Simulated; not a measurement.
Which method gave which barrier?

Saddle point of C2H9NSi, singlet (CH₄Si ([CH3][SiH]) + CH₅N ([CH3][NH2]) → C₂H₉NSi (CN[SiH2]C); bonds formed: Si1–H3; dative contacts that become bonds: Si1–N4; bonds broken: H3–N4), PBE0-D4/def2-TZVP structure:

```xyz
13
angstrom
Si -0.8163 -0.8640 0.8604
C 0.9762 -0.6105 1.3870
H -0.8791 -1.3925 -0.6893
N -0.8606 -0.0476 -0.8371
C 0.0548 0.9486 -1.3745
H -1.6227 -0.0066 1.8070
H 1.2481 0.4449 1.4778
H 1.6690 -1.0973 0.6966
H 1.1229 -1.0716 2.3681
H -1.8111 0.0721 -1.1665
H -0.1342 1.9381 -0.9401
H -0.0260 1.0187 -2.4617
H 1.0789 0.6677 -1.1275
```

Basis: def2-TZVPP, with def2-QZVPP for the basis limit; cores frozen in the correlated methods. Extrapolation: Hartree–Fock as exp(−7.88 √X), correlation as X^−2.97. Four methods, as single points on the PBE0-D4 structures, gave these electronic barriers from the start structure: 1.233, 1.422, 1.574, 2.078 eV.

Task: The methods were, in alphabetical order, CCSD(T), HF, PBE-D4, PBE0-D4. Which gave which? (Judge from chemistry; the calculation decides.)

Result: The calculation gives: PBE-D4 1.233; PBE0-D4 1.422; CCSD(T) 1.574; HF 2.078 eV. For comparison, CCSD(T) at an estimated basis limit (MP2 extrapolated from triple and quadruple zeta, plus CCSD(T) − MP2 in triple zeta) gives 1.536 eV.

The T1 diagnostic stays at or below 0.013. The restricted Hartree–Fock reference is unstable towards an unrestricted one at one or more of these structures.

Losses and insertions of silylenes and their heavier kin drive the gas-phase chemistry of silicon and germanium vapour deposition.

Labels in which every atom is bracketed show which atoms are joined, not bond orders.

For scale, one of the runs: CCSD(T)/def2-TZVPP, 261 basis functions (an equivalent command: `dft run in.yaml --threads 4`). The run took 2.1 min on 4 CPU threads (shared host), with 6.2 GiB of host memory at its peak.
